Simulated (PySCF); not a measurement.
# Core levels of `[TeH]C1CC1`, C₃H₆Te

Numbering as in the mapped SMILES `[TeH:1][CH:2]1[CH2:3][CH2:4]1`. Hydrogens are named by the atom that carries them. Ha(C3), Ha(C4) are cis to Te1 on the ring; Hb(C3), Hb(C4) are trans to Te1 on the ring.

Calculated values (PySCF 2.14.0): core levels, PBE0/pcJ-1 (dyall-v2z on Te), gas phase, finite nuclei, PBE0-D3(BJ)/def2-SVP geometry.

Spinor energies are not binding energies: they lack relaxation and carry the functional's self-interaction error, while the splittings of deep shells compare well with spectra.

Question: List the spinor energies −ε of Te1 between 25 eV and 9 keV with their spin–orbit splittings (two-component X2C with spin–orbit coupling (screened-nuclear two-electron part)).

Answer: 
```tsv
shell	−ε (eV)	splitting (eV)
2s	4879.8	
2p1/2	4568.5	273.99
2p3/2	4294.5	
3s	981.2	
3p1/2	853.1	51.61
3p3/2	801.5	
3d3/2	576.1	10.64
3d5/2	565.5	
4s	170.89	
4p1/2	126.29	9.84
4p3/2	116.44	
4d3/2	44.87	1.51
4d5/2	43.36
```

Question: What binding energies does ΔSCF with one localised hole give?

Answer: 
| atom | line | binding energy (eV) | −ε less binding energy (eV) | partner line (eV) |
| --- | --- | --- | --- | --- |
| Te1 | 3d5/2 | 577.29 | -11.80 | 3d3/2 587.94 |

−ε falls short of the binding energy where the functional's self-interaction lifts the orbital by more than relaxation lowers the ion. The partner line adds the orbital splitting. Absolute values are off by a few eV, shifts between compounds are better.

The PySCF run behind this (10 atoms in its input) took 59 s on one thread of AMD EPYC 9R14, with a peak memory of 1.3 GiB. The host was shared with other jobs.
